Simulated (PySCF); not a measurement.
Here is a job for PySCF.
```python
from pyscf import gto, scf, dft

mol = gto.M(
    atom='''
Si    2.24286920    0.31640815    0.20223924
Si    0.02654797   -0.32547507   -0.38418334
Si   -2.26815250   -0.00640050    0.16484820
H     2.92330203   -0.88950342    0.68284454
H     2.11298614    1.32161725    1.26122723
H     2.87288070    0.87449183   -0.99767030
H     0.10370876   -1.27032347   -1.51342196
H    -2.89815422   -1.32641475    0.26338680
H    -2.84448372    0.80953320   -0.90758878
H    -2.28794488    0.69714313    1.45056519
''',
    basis='def2-svp',
    charge=1,
    verbose=3,
)

mf = dft.RKS(mol)
mf.xc = 'pbe'
mf.kernel()
```

Problem. Give the number of basis functions at the level PBE/def2-SVP in PySCF.

Solution. 89

Problem. What Mulliken (on the basis functions themselves) charges in atom order does PBE/def2-SVP give?

Solution. Si1 0.19, Si2 0.26, Si3 0.19, H4 0.05, H5 0.04, H6 0.05, H7 0.07, H8 0.05, H9 0.05, H10 0.04

Problem. What HOMO-LUMO gap does PBE/def2-SVP give?

Solution. 2.74 eV

Problem. Give the nuclear repulsion energy at the level PBE/def2-SVP.

Solution. 175.9693 Eh
